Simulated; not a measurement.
Program: an electronic-structure code.

Input:

```yaml
crystal:
  periodic: [false, false, false]
  atoms:
    - { symbol: "N", position_ang: [-1.8559, -1.325, 0.8469] }
    - { symbol: C, position_ang: [-0.8905, -0.7188, 0.694] }
    - { symbol: C, position_ang: [0.2067, -0.0937, 0.5206] }
    - { symbol: I, position_ang: [1.5136, 0.2517, 2.128] }
    - { symbol: Si, position_ang: [0.7368, 0.4212, -1.1396] }
    - { symbol: I, position_ang: [0.2502, 2.8363, -1.3985] }
    - { symbol: H, position_ang: [-2.1313, -1.3679, 1.8311] }
    - { symbol: H, position_ang: [0.0626, -0.2982, -2.2007] }
    - { symbol: H, position_ang: [2.1963, 0.2481, -1.2991] }
basis:
  gaussian: { orbitals: def2-SVP }
hamiltonian:
  xc: pbe
neb:
  order_check: false
  images: 7
  f_tol: 0.05
  max_iterations: 8
  final_atoms:
    - { symbol: "N", position_ang: [-1.8559, -1.325, 0.8469] }
    - { symbol: C, position_ang: [-0.8905, -0.7188, 0.694] }
    - { symbol: C, position_ang: [0.2067, -0.0937, 0.5206] }
    - { symbol: I, position_ang: [1.5136, 0.2517, 2.128] }
    - { symbol: Si, position_ang: [0.7368, 0.4212, -1.1396] }
    - { symbol: I, position_ang: [0.2502, 2.8363, -1.3985] }
    - { symbol: H, position_ang: [-2.1313, -1.3679, 1.8311] }
    - { symbol: H, position_ang: [0.0626, -0.2982, -2.2007] }
    - { symbol: H, position_ang: [-0.33793, 0.82572, 0.3058] }
  initial_path:
    images:
      - { positions_ang: [[-1.8559, -1.325, 0.8469], [-0.8905, -0.7188, 0.694], [0.2067, -0.0937, 0.5206], [1.5136, 0.2517, 2.128], [0.7368, 0.4212, -1.1396], [0.2502, 2.8363, -1.3985], [-2.1313, -1.3679, 1.8311], [0.0626, -0.2982, -2.2007], [2.1963, 0.2481, -1.2991]] }
      - { positions_ang: [[-1.8374518, -1.30751564, 0.84093852], [-0.86564112, -0.71827924, 0.66987627], [0.237752, -0.11242084, 0.47589627], [1.5784102, 0.2097643, 2.05794964], [0.74560948, 0.39351963, -1.19339229], [0.29646652, 2.81564834, -1.44555587], [-2.09519791, -1.34593051, 1.82956002], [0.04042403, -0.3135138, -2.2407344], [1.98812859, 0.33242777, -1.01183816]] }
      - { positions_ang: [[-1.81900359, -1.29003129, 0.83497703], [-0.84078224, -0.71775848, 0.64575254], [0.26880401, -0.13114169, 0.43119253], [1.6432204, 0.16782859, 1.98789928], [0.75441895, 0.36583926, -1.24718457], [0.34273304, 2.79499668, -1.49261174], [-2.05909582, -1.32396102, 1.82802003], [0.01824806, -0.3288276, -2.2807688], [1.77995719, 0.41675554, -0.72457631]] }
      - { positions_ang: [[-1.80055539, -1.27254693, 0.82901555], [-0.81592335, -0.71723772, 0.62162881], [0.29985601, -0.14986253, 0.3864888], [1.7080306, 0.12589289, 1.91784892], [0.76322843, 0.33815889, -1.30097686], [0.38899956, 2.77434502, -1.53966761], [-2.02299373, -1.30199154, 1.82648005], [-0.0039279, -0.3441414, -2.32080319], [1.57178578, 0.50108332, -0.43731447]] }
      - { positions_ang: [[-1.78210719, -1.25506257, 0.82305406], [-0.79106447, -0.71671696, 0.59750508], [0.33090801, -0.16858337, 0.34178506], [1.77284079, 0.08395718, 1.84779856], [0.7720379, 0.31047853, -1.35476914], [0.43526608, 2.75369336, -1.58672348], [-1.98689163, -1.28002205, 1.82494006], [-0.02610387, -0.35945521, -2.36083759], [1.36361438, 0.58541109, -0.15005262]] }
      - { positions_ang: [[-1.80055539, -1.27254693, 0.82901555], [-0.81592335, -0.71723772, 0.62162881], [0.29985601, -0.14986253, 0.3864888], [1.7080306, 0.12589289, 1.91784892], [0.76322843, 0.33815889, -1.30097686], [0.38899956, 2.77434502, -1.53966761], [-2.02299373, -1.30199154, 1.82648005], [-0.0039279, -0.3441414, -2.32080319], [0.93822828, 0.64548832, -0.03608947]] }
      - { positions_ang: [[-1.81900359, -1.29003129, 0.83497703], [-0.84078224, -0.71775848, 0.64575254], [0.26880401, -0.13114169, 0.43119253], [1.6432204, 0.16782859, 1.98789928], [0.75441895, 0.36583926, -1.24718457], [0.34273304, 2.79499668, -1.49261174], [-2.05909582, -1.32396102, 1.82802003], [0.01824806, -0.3288276, -2.2807688], [0.51284219, 0.70556554, 0.07787369]] }
      - { positions_ang: [[-1.8374518, -1.30751564, 0.84093852], [-0.86564112, -0.71827924, 0.66987627], [0.237752, -0.11242084, 0.47589627], [1.5784102, 0.2097643, 2.05794964], [0.74560948, 0.39351963, -1.19339229], [0.29646652, 2.81564834, -1.44555587], [-2.09519791, -1.34593051, 1.82956002], [0.04042403, -0.3135138, -2.2407344], [0.08745609, 0.76564277, 0.19183684]] }
      - { positions_ang: [[-1.8559, -1.325, 0.8469], [-0.8905, -0.7188, 0.694], [0.2067, -0.0937, 0.5206], [1.5136, 0.2517, 2.128], [0.7368, 0.4212, -1.1396], [0.2502, 2.8363, -1.3985], [-2.1313, -1.3679, 1.8311], [0.0626, -0.2982, -2.2007], [-0.33793, 0.82572, 0.3058]] }
  n_images: 5
```

Command:

```bash
$ dft run input.yaml --threads 2 --pin off --max-ram 3072MiB --backend cpu --events-out ev --progress --plain --runs-dir out
```

Task: What happens when this is run?

Result: The input was rejected before any iteration.

```
Error: YAML parse error: error: line 43 column 3: unknown field `n_images`, expected one of images, spring, climbing, order_check, relax_end_points, f_tol, exx_force_gate, max_iterations, max_displacement, density_extrapolation, optimiser, initial_path, freeze_fraction, magnetization_jump, magnetization_bend, levels_near_fermi, parallel_images, constraints, final_atoms
  --> <input>:43:3
   |
41 |       - { positions_ang: [[-1.8374518, -1.30751564, 0.84093852], [-…
42 |       - { positions_ang: [[-1.8559, -1.325, 0.8469], [-0.8905, -0.7…
43 |   n_images: 5
   |   ^ unknown field `n_images`, expected one of images, spring, climbing, order_check, relax_end_points, f_tol, exx_force_gate, max_iterations, max_displacement, density_extrapolation, optimiser, initial_path, freeze_fraction, magnetization_jump, magnetization_bend, levels_near_fermi, parallel_images, constraints, final_atoms
```

Run time: the PBE/def2-SVP path search behind this (9 atoms in its input) lasted 0.02 s of wall time on 2 threads of AMD EPYC 9R45 (Zen 5). The host was shared, and the program was a development build.
